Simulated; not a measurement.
A CCSD(T) single point on C6H15NSi, SMILES `C=CN([SiH3])C(C)(C)C`.

```yaml
crystal:
  periodic: [false, false, false]
  atoms:
    - {symbol: C, position_ang: [-0.368012, -2.284369, -1.808560]}
    - {symbol: C, position_ang: [-0.318113, -1.578982, -0.678758]}
    - {symbol: N, position_ang: [0.268311, -0.333938, -0.485699]}
    - {symbol: Si, position_ang: [1.684524, 0.116311, -1.391308]}
    - {symbol: C, position_ang: [-0.266401, 0.481906, 0.631489]}
    - {symbol: C, position_ang: [0.215130, -0.078614, 1.968270]}
    - {symbol: C, position_ang: [-1.793192, 0.497665, 0.577693]}
    - {symbol: C, position_ang: [0.214844, 1.921499, 0.484293]}
    - {symbol: H, position_ang: [-0.803362, -3.274203, -1.801850]}
    - {symbol: H, position_ang: [0.024726, -1.916966, -2.748975]}
    - {symbol: H, position_ang: [-0.765228, -2.010047, 0.214184]}
    - {symbol: H, position_ang: [2.195242, -1.103362, -2.055726]}
    - {symbol: H, position_ang: [1.419554, 1.154073, -2.425658]}
    - {symbol: H, position_ang: [2.740922, 0.652865, -0.490960]}
    - {symbol: H, position_ang: [1.306029, -0.054420, 2.021310]}
    - {symbol: H, position_ang: [-0.182999, 0.508019, 2.799954]}
    - {symbol: H, position_ang: [-0.107917, -1.112693, 2.106476]}
    - {symbol: H, position_ang: [-2.135888, 0.863340, -0.392638]}
    - {symbol: H, position_ang: [-2.184312, 1.157738, 1.355174]}
    - {symbol: H, position_ang: [-2.223158, -0.492169, 0.735508]}
    - {symbol: H, position_ang: [-0.216715, 2.532725, 1.279067]}
    - {symbol: H, position_ang: [-0.099668, 2.343838, -0.473149]}
    - {symbol: H, position_ang: [1.300382, 2.003284, 0.565365]}
basis:
  gaussian: {orbitals: def2-SVP}
correlation: {method: ccsd_t}
```

```sh
$ dft run in.yaml --threads 4 --pin off --events-out ev --progress --plain --max-ram 66560MiB --backend cuda --devices 0, --max-vram 37GiB
```

Output of the program, abridged:

```
Functional definition: HF
1955 factors; integrals over basis functions are off by at most 1.5e-3 eV
mean field evaluation 1: about -15750.2601 eV, gradient 4.1e1 eV
mean field evaluation 2: about -15750.2698 eV, gradient 4.1e1 eV
mean field evaluation 4: about -15755.4661 eV, gradient 4.2e0 eV
mean field evaluation 8: about -15755.5277 eV, gradient 7.6e-2 eV
mean field evaluation 16: about -15755.5159 eV, gradient 9.1e-1 eV
mean field -15755.52777208 eV, -579.0049661436 hartree, gradient 2.0e-6 eV, S^2 0.000000; 0 other end points of the search recorded, 0 dependent functions left out
12 core orbitals not correlated: weight in the atoms' cores, before any rotation towards them, 1.000 or more for the frozen orbitals, at most 0.000 for the correlated occupied ones
reference -15755.52777208 eV, -579.0049661436 hartree; 24, 24 occupied and 155, 155 virtual orbitals, 1955 factors
second order -30.60663899 eV of doubles, -0.00000000 eV of singles
cycle   1  -32.21875921 eV  change    -1.6e0 eV  update   1.2e-1
cycle   2  -33.12529741 eV  change   -9.1e-1 eV  update   3.7e-2
cycle   3  -33.29604025 eV  change   -1.7e-1 eV  update   1.7e-2
cycle   4  -33.29429366 eV  change    1.7e-3 eV  update   4.5e-3
cycle   5  -33.29468402 eV  change   -3.9e-4 eV  update   1.8e-3
cycle   6  -33.29471936 eV  change   -3.5e-5 eV  update   5.0e-4
cycle   7  -33.29440765 eV  change    3.1e-4 eV  update   1.6e-4
cycle   8  -33.29440067 eV  change    7.0e-6 eV  update   5.3e-5
perturbative correction -1.09997142 eV, -0.0404232039 hartree
Total energy: -15789.92214416 eV, -580.2689360044 hartree
```

Hardware: 4 threads of an AMD EPYC 7R13 on a shared host and a share of an NVIDIA H100 80 GB. Wall time 3.9 s, peak host memory 1 GiB.

MP2 recovers 89.0 % of the CCSD(T) correlation energy and the triples give 3.2 %; T1 = 0.0103.
